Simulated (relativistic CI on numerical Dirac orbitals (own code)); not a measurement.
# Slater and spin-orbit integrals, Fm80+

Computed by Dirac-Coulomb-Breit CI, orbitals from a KLI potential per configuration, QED by a radiative potential, unscaled Slater integrals (own radial code, finite nucleus).

Slater integrals F^k, G^k are unscaled and averaged over j, outside the closed core [Ne]; ζ comes from projecting the Hamiltonian with its Breit term on Σ l·s of the shell.

- 3s2 3p6 3d2: F^2(3d,3d) = 887910, F^4(3d,3d) = 574120, ζ(3d) = 992190 cm⁻¹; <r>(3d) = 0.1152, <r^2>(3d) = 0.01535 (bohr units).
- 3s2 3p5 3d3: ζ(3p) = 8.267e+06, F^2(3d,3d) = 887270, F^4(3d,3d) = 573690, F^2(3p,3d) = 768680, G^1(3p,3d) = 811240, G^3(3p,3d) = 541690, ζ(3d) = 987290 cm⁻¹; <r>(3p) = 0.1264, <r^2>(3p) = 0.01869, <r>(3d) = 0.1153, <r^2>(3d) = 0.01537 (bohr units).
- 3s 3p6 3d3: F^2(3d,3d) = 887130, F^4(3d,3d) = 573600, G^2(3s,3d) = 668290, ζ(3d) = 990860 cm⁻¹; <r>(3s) = 0.1237, <r^2>(3s) = 0.01763, <r>(3d) = 0.1153, <r^2>(3d) = 0.01538 (bohr units).

Question: Give the Racah parameters of the d shell in 3s2 3p6 3d2.

Answer: B = F²/49 − 5F⁴/441 = 11611 cm⁻¹ and C = 35F⁴/441 = 45565 cm⁻¹.

Averages of the first 10 configurations, taken without configuration mixing, which lowers the lowest level and can move excited configurations by several eV; other configurations of the list can lie among them:

```
 Configuration  Parity  States  Average energy above the lowest level (eV)
   3s2 3p6 3d2    even      45                                       378.3
   3s2 3p5 3d3     odd     720                                      1500.6
    3s 3p6 3d3    even     240                                      2893.7
 3s2 3p6 3d 4s    even      20                                      4317.5
 3s2 3p6 3d 4p     odd      60                                      4857.3
 3s2 3p6 3d 4d    even     100                                      5310.8
3s2 3p5 3d2 4s     odd     540                                      5425.8
 3s2 3p6 3d 4f     odd     140                                      5546.2
3s2 3p5 3d2 4p    even    1620                                      5966.0
   3s2 3p6 4s2    even       1                                      8313.3
```

The run behind this took 1.6 s of wall time on one thread of Arm Neoverse N1. The host was shared with other jobs, which can slow a run.
